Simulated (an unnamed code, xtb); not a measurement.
Stretching the Ge1–H3 bond in GeH4Se (SMILES [GeH3][SeH]) (multiplicity 1 held, fragments rigid). Energies count from the point at 1.537 Å.
Geometry at that point (charge 0, multiplicity 1):
```xyz
6

Ge    -1.09101     0.39860     0.13876
Se     1.11270    -0.44681    -0.15691
H     -1.31022     1.64312    -0.73591
H     -2.01229    -0.74392    -0.30936
H     -1.33949     0.74448     1.61543
H      1.74281     0.79295     0.32474
```

| level | energy at R = 4.918 Å (eV) | cost |
|---|---|---|
| GFN2-xTB | 3.834 | - |
| R-HF/cc-pVDZ | 7.174 | - |
| U-HF/cc-pVDZ | 2.908 | - |
| R-MP2/cc-pVDZ | 4.746 | - |
| U-MP2/cc-pVDZ | 3.463 | - |
| R-SCS-MP2/cc-pVDZ | 4.356 | - |
| U-SCS-MP2/cc-pVDZ | 3.563 | - |
| R-CCSD/cc-pVDZ | 4.042 | - |
| U-CCSD/cc-pVDZ | 3.569 | - |
| R-CCSD(T)/cc-pVDZ | 3.166 | - |
| U-CCSD(T)/cc-pVDZ | 3.567 | - |
| R-CCSDT/cc-pVDZ | 3.598 | - |
| R-CCSDT(Q)/cc-pVDZ | 3.540 | - |
| CASSCF(2,2)/cc-pVDZ | 3.341 | - |
| SC-NEVPT2 on CASSCF(2,2)/cc-pVDZ | 3.457 | ×1 |
| FIC-NEVPT4(SD) on CASSCF(2,2)/cc-pVDZ | 3.567 | ×1 |
| FIC-MRCISD on CASSCF(2,2)/cc-pVDZ | 3.570 | - |
| FIC-MRCISD+Q on CASSCF(2,2)/cc-pVDZ | 3.585 | ×1 |

The rows run from 2.908 (U-HF/cc-pVDZ) to 7.174 eV (R-HF/cc-pVDZ). In cc-pVDZ the value moves U-HF 2.908, U-MP2 3.463, U-CCSD 3.569, U-CCSD(T) 3.567, a shift of 0.659 from U-HF to U-CCSD(T). At this length R-CCSD ends too high (4.042 eV) and R-CCSD(T) falls too low (3.166 eV) beside U-CCSD(T) (3.567 eV) and FIC-MRCISD+Q (3.585 eV): both are failures of coupled cluster on a closed-shell reference for a broken bond, not the bond's true energy.

R- and RO- levels are restricted; in cc, def2 and unpolarised 6-31G sets they are followed outwards from rest. U- levels take the lowest unrestricted solution at each point, which mixes spins at long bonds. Active spaces are followed from a long bond inwards. Curves can end on different states.

Frozen-core correlation. Filled d and f shells under p-block atoms count as core.

Doubts at one or more of the structures used: a restricted determinant that unrestricted orbitals would lower (R-HF/cc-pVDZ, R-MP2/cc-pVDZ, R-SCS-MP2/cc-pVDZ, R-CCSD/cc-pVDZ, R-CCSD(T)/cc-pVDZ, R-CCSDT/cc-pVDZ, R-CCSDT(Q)/cc-pVDZ); a spin-contaminated determinant (U-HF/cc-pVDZ, U-MP2/cc-pVDZ, U-SCS-MP2/cc-pVDZ, U-CCSD/cc-pVDZ, U-CCSD(T)/cc-pVDZ); other coupled-cluster roots lie near (R-CCSD/cc-pVDZ, R-CCSD(T)/cc-pVDZ, R-CCSDT/cc-pVDZ, R-CCSDT(Q)/cc-pVDZ); T1 above 0.05 (R-CCSD/cc-pVDZ, R-CCSD(T)/cc-pVDZ, R-CCSDT/cc-pVDZ, R-CCSDT(Q)/cc-pVDZ).

Programs: unnamed code (Gaussian basis) for Hartree–Fock, density functionals and correlated methods; xtb for the GFN methods.  The GFN methods have no spin term and hold the electronic entropy of 300 K.

Costs are rough ratios of core time to FIC-NEVPT4(SD) on CASSCF(2,2)/cc-pVDZ (about 6 s over the structures, on one shared machine); a dash marks a level with no comparable run of its own.

The unnamed code is a first-principles code.
